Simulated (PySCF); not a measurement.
Rows and methods have been separated. Pair them.

Cu(AsH3)(CN), CH3AsCuN (singlet state).
Structure used (PBE0-D3(BJ)/def2-SVP), in Å, numbered top down from 1:
```
atom  x, y, z in Å
Cu1   -0.0003   -0.0027   -0.9360
As2   -0.0076   -0.0288    1.3707
H3     0.5402   -1.2230    2.1112
H4    -1.3155    0.0924    2.1120
H5     0.7511    1.0416    2.1148
C6     0.0123    0.0445   -2.8042
N7     0.0197    0.0760   -3.9684
```

The closed-shell ground state was solved 3 times with PySCF (density fitting, gas phase), always in the pcSseg-1 (pcSseg-2 on Cu) basis (163 functions), with these functionals: B3LYP, PBE and PBE0. The calculation is non-relativistic and has no spin–orbit coupling, an omission that weighs most on arsenic.

| row | total energy (Eh) | HOMO (eV) | LUMO (eV) | dipole (D) |
| --- | --- | --- | --- | --- |
| P | -3970.2274 | -7.61 | -1.13 | 10.34 |
| Q | -3970.1875 | -6.14 | -1.97 | 9.82 |
| R | -3970.9687 | -7.42 | -1.35 | 10.17 |

Question: Which functional belongs to which row?

Answer: P = PBE0, Q = PBE, R = B3LYP. By rising HOMO–LUMO gap: PBE (GGA) 4.17 eV; B3LYP (global hybrid, 20 % exact exchange) 6.07 eV; PBE0 (global hybrid, 25 % exact exchange) 6.48 eV. Total energies of different functionals aren't bounds to one another; each is stationary for its own functional.

Wall-clock times with 7 atoms in the input: B3LYP/pcSseg-1 Cu:pcSseg-2 NMR shielding, 14 s; PBE0/pcSseg-1 Cu:pcSseg-2 NMR shielding, 18 s; PBE/pcSseg-1 Cu:pcSseg-2 NMR shielding, 23 s. They ran on one thread (processor not recorded). The times give a sense of scale, and aren't a controlled comparison.
